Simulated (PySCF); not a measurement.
Compound: trans-Ti(THF)2F4, C8H16F4O2Ti (singlet state).
Geometry (PBE0-D3(BJ)/def2-SVP, Å), atoms numbered from 1 in this order:
```xyz
31
C8H16F4O2Ti angstrom
Ti    -0.266   -0.086   -0.029
O     -0.069   -0.628    1.998
C      0.956   -0.131    2.880
C      0.513   -0.577    4.260
C     -0.201   -1.890    3.959
C     -0.932   -1.567    2.671
H      1.024    0.955    2.746
H      1.916   -0.576    2.577
H      1.359   -0.683    4.952
H     -0.191    0.153    4.692
H      0.530   -2.697    3.795
H     -0.887   -2.211    4.755
H     -1.091   -2.421    2.002
H     -1.903   -1.078    2.843
O     -0.297    0.489   -2.073
C      0.595   -0.113   -3.037
C      0.393    0.692   -4.308
C      0.000    2.063   -3.770
C     -0.886    1.694   -2.598
H      0.345   -1.177   -3.119
H      1.619   -0.028   -2.643
H      1.296    0.706   -4.933
H     -0.427    0.268   -4.910
H      0.888    2.612   -3.419
H     -0.522    2.693   -4.505
H     -0.925    2.426   -1.785
H     -1.916    1.461   -2.917
F      1.328    0.650    0.352
F     -1.800   -0.979    0.217
F     -1.108    1.491    0.126
F      0.497   -1.522   -0.785
```

NICS is the negative of the GIAO shielding at a point without a nucleus: at the ring centre (0) and 1 Å above and below it (1); zz is the component along the ring normal. Level: GIAO B3LYP/pcSseg-1 (pcSseg-2 on Ti) (PySCF, non-relativistic, gas phase) on the PBE0-D3(BJ)/def2-SVP geometry, one conformer.

Ring bond lengths (Å): O2–C3 1.440, C3–C4 1.516, C4–C5 1.524, C5–C6 1.516, C6–O2 1.442; O15–C16 1.444, C16–C17 1.518, C17–C18 1.524, C18–C19 1.514, C19–O15 1.441.

Q: What do the NICS probes read (ppm)?

A: 
```tsv
ring	type	NICS(0)	NICS(1), two faces	NICS(1)zz, two faces	rms pucker (Å)	centre to ring atoms, mean (Å)
O2–C3–C4–C5–C6	5-membered ring with O	-8.0	-3.4 / -3.4	-5.0 / -5.0	0.17	1.25
O15–C16–C17–C18–C19	5-membered ring with O	-7.8	-3.5 / -3.2	-5.0 / -5.0	0.17	1.25
```

Q: What do they say, and how far can they be read as aromaticity?

A: 
- O2–C3–C4–C5–C6: mean NICS(1)zz -5.0 ppm, shielded. C3, C4, C5, C6 have four or more neighbours, and the NICS criterion for π rings isn't applied.
- O15–C16–C17–C18–C19: mean NICS(1)zz -5.0 ppm, shielded. C16, C17, C18, C19 have four or more neighbours, and the NICS criterion for π rings isn't applied.

Q: List the ring angles.

A: 
- O2–C3–C4–C5–C6: O2 111.4°, C3 104.3°, C4 102.2°, C5 102.1°, C6 104.3°; sum 524.3° against 540° for a flat convex ring.
- O15–C16–C17–C18–C19: O15 111.0°, C16 104.8°, C17 102.5°, C18 101.8°, C19 104.3°; sum 524.3° against 540° for a flat convex ring.

Q: What are the shieldings of the ring atoms and their hydrogens in the same run (means over atoms taken as equivalent)?

A: 
```tsv
atoms	environment	σ isotropic (ppm)	principal values of the symmetric part, first atom (ppm)
O2 (×2)	oxygen bonded to 2 C and Ti	214.2	130.2, 160.6, 352.1
C3 (×4)	carbon bonded to C, O and 2 H	103.3	63.3, 95.6, 151.7
C4 (×4)	carbon bonded to 2 C and 2 H	150.2	130.2, 159.0, 161.8
H7 (×8)	hydrogen on carbon	26.92	22.3, 26.9, 31.0
H9 (×8)	hydrogen on carbon	29.57	25.7, 26.6, 36.4
```

Q: How do the values depend on the level or the medium?

A: 
| level | NICS(0), O2–C3–C4–C5–C6 | mean NICS(1)zz, O2–C3–C4–C5–C6 | NICS(0), O15–C16–C17–C18–C19 | mean NICS(1)zz, O15–C16–C17–C18–C19 |
| --- | --- | --- | --- | --- |
| B3LYP/pcSseg-1 (pcSseg-2 on Ti), gas | -8.0 | -5.0 | -7.8 | -5.0 |
| PBE/pcSseg-1 (pcSseg-2 on Ti), gas | -8.1 | -5.3 | -7.9 | -5.2 |
| PBE0/pcSseg-1 (pcSseg-2 on Ti), gas | -8.4 | -5.3 | -8.2 | -5.2 |

The geometry is the same throughout.

Wall-clock times with 31 atoms in the input: B3LYP/pcSseg-1 Ti:pcSseg-2 NMR shielding, 95 s; PBE/pcSseg-1 Ti:pcSseg-2 NMR shielding, 1.7 min; PBE0/pcSseg-1 Ti:pcSseg-2 NMR shielding, 2.1 min. They ran on 2 threads of Intel Xeon 6975P-C. This isn't a like-for-like benchmark. The hosts were shared with other jobs.
